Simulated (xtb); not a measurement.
H$_{4}$Sn (SMILES [SnH4]), singlet, at a GFN2-xTB geometry (such geometries of metal compounds can be far from the true shape).

Here is a job for xtb.
```
$ xtb mol.xyz --gfn 2 --hess --json

# file mol.xyz
5

Sn     0.00000000    -0.00000000    -0.00000000
H     -1.09244291     1.12690418    -0.47060308
H      0.23178506    -1.07625557    -1.21357383
H     -0.56018288    -0.78368680     1.32545915
H      1.42084073     0.73303819     0.35871776
```

### Question
What does this run give for the harmonic frequencies (imaginary ones negative), dipole moment, partial charges in atom order, zero-point energy?

### Answer

```yaml
harmonic frequencies (imaginary ones negative): 675, 675, 675, 781, 781, 1685, 1926, 1926, 1926 cm⁻¹
dipole_moment: 0.00 D
partial_charges_in_atom_order: Sn1 -0.02, H2 0.01, H3 0.01, H4 0.01, H5 0.01
zero_point_energy: 15.8 kcal/mol
```
